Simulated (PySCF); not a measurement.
Highest harmonic wavenumber (cm⁻¹) of eight silicon and germanium compounds: PBE-D3(BJ) beside B3LYP-D3(BJ), computed with PySCF for isolated molecules in the bases named; differences from unrounded values. The eight are the first of their class met in an unordered collection, after screening for sound electronic states; none was chosen by its value. Each level has its own optimised geometry.

| molecule | basis | B3LYP-D3(BJ) |
|---|---|---|
| C2H5ClOSi2, SMILES C1[SiH2][Si@@H](O)C=1Cl | def2-SVP | 3868 |
| CH₁₁N₃Si₂, SMILES C[Si@H](N)[SiH](N)N | def2-SVP | 3668 |
| BrClH3NSi, SMILES Br[SiH](Cl)N | def2-SVP | 3659 |
| C₃H₈OSi, SMILES OC1([SiH3])CC1 | def2-SVP | 3795 |
| CH9NSi4, SMILES [SiH3][SiH2][Si@H]1C=N[SiH2]1 | def2-SVP | 3006 |
| C2H4FNOSi, SMILES O=C=N[SiH2]CF | def2-SVP | 3069 |
| C2H5NOSi, SMILES C(#N)C[SiH2]O | def2-SVP | 3881 |
| C3H10OSi2, SMILES C[Si](C=O)([SiH3])C | def2-SVP | 3135 |

Task: Estimate the PBE-D3(BJ) values and say how PBE-D3(BJ) differs from B3LYP-D3(BJ) over the set. (The exact figures need the calculation; the answer reports its results.)

Result: 
```
molecule                                       PBE-D3(BJ)  difference
---------------------------------------------  ----------  ----------
C2H5ClOSi2, SMILES C1[SiH2][Si@@H](O)C=1Cl           3758        -111
CH₁₁N₃Si₂, SMILES C[Si@H](N)[SiH](N)N                3586         -82
BrClH3NSi, SMILES Br[SiH](Cl)N                       3581         -78
C₃H₈OSi, SMILES OC1([SiH3])CC1                       3680        -114
CH9NSi4, SMILES [SiH3][SiH2][Si@H]1C=N[SiH2]1        2938         -68
C2H4FNOSi, SMILES O=C=N[SiH2]CF                      2997         -72
C2H5NOSi, SMILES C(#N)C[SiH2]O                       3774        -107
C3H10OSi2, SMILES C[Si](C=O)([SiH3])C                3089         -46
```
PBE-D3(BJ) lies below B3LYP-D3(BJ) in 8 and above it in 0 of the eight; the mean signed difference is -85 and the largest -114 cm⁻¹.
